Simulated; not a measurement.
The numbers below are computed, except where a source is named.
Correlation energies from several functionals, in hartree. Species: Ca10+ [Ne]; Bi4+ [Xe] 4f14 5d10 6s1; Lu2+ [Xe] 4f14 6s1; Au [Xe] 4f14 5d10 6s1; B2+ [He] 2s1. Level of theory: non-relativistic Kohn-Sham, r2SCAN, spin-polarised, spherical densities, point nucleus; meta-GGA in the generalised Kohn-Sham scheme (a radial shooting solver on a logarithmic mesh with Libxc functionals). Every spin shell is full or empty, so the densities are truly spherical. Functionals are evaluated on that one density, not self-consistently.

PW92: Ca10+ -1.0040; Bi4+ -8.4693; Lu2+ -7.1398; Au -8.2060; B2+ -0.18951
VWN5: Ca10+ -1.0088; Bi4+ -8.5038; Lu2+ -7.1699; Au -8.2397; B2+ -0.19044
PZ: Ca10+ -1.0032; Bi4+ -8.4764; Lu2+ -7.1434; Au -8.2120; B2+ -0.18869
Wigner: Ca10+ -0.54604; Bi4+ -4.2915; Lu2+ -3.7150; Au -4.2587; B2+ -0.11094
Chachiyo: Ca10+ -0.99113; Bi4+ -8.3802; Lu2+ -7.0595; Au -8.1150; B2+ -0.18598
PBE: Ca10+ -0.41554; Bi4+ -4.9834; Lu2+ -4.1421; Au -4.8364; B2+ -0.055597
P86: Ca10+ -0.51227; Bi4+ -5.5911; Lu2+ -4.6628; Au -5.4322; B2+ -0.057910
OP (B88): Ca10+ -0.46971; Bi4+ -4.3043; Lu2+ -3.6535; Au -4.1988; B2+ -0.072833
TPSS: Ca10+ -0.41910; Bi4+ -4.9799; Lu2+ -4.1401; Au -4.8331; B2+ -0.053715
r2SCAN: Ca10+ -0.40696; Bi4+ -5.0049; Lu2+ -4.2164; Au -4.8861; B2+ -0.052813
B95: Ca10+ -0.54327; Bi4+ -6.2132; Lu2+ -5.1483; Au -5.9819; B2+ -0.068231

Run times: 5 timed runs behind this needed 0.1 to 0.38 s of wall time each (median 0.3 s), on one thread (processor not recorded).
